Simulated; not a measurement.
Results of a calculation; reference values are marked as such.
Cf91+, 7 electrons, occupied as [He] 2s2 2p3. Level of theory: scalar-relativistic Kohn-Sham, LDA (Slater exchange, VWN5 correlation), spin-polarised, spherical densities, finite nucleus; open shells are filled with parallel spins first (spin-orbit coupling, left out, can overturn this in heavy ions); Fermi nuclear charge, rms radius 5.84 fm (estimated from 0.836 A^(1/3) + 0.57 fm) (a radial shooting solver on a logarithmic mesh with Libxc functionals).

Unscreened Slater integrals over Kohn-Sham orbitals (hartree). They are taken over the spin-up orbitals.

integral,value
"F0(2p,2p)",19.080
"F2(2p,2p)",8.9651
"F0(2p,2s)",18.285
"G1(2p,2s)",10.673
"F0(2p,1s)",26.158
"G1(2p,1s)",4.9598
"F0(2s,2s)",17.856
"F0(2s,1s)",25.682
"G0(2s,1s)",2.8820
"F0(1s,1s)",77.977

Derived for the open shells (J is the average intra-shell exchange parameter used in DFT+U). 2p: J = F2/5 = 1.793 hartree.

Run time: the run behind this needed 0.07 s on one thread (processor not recorded).
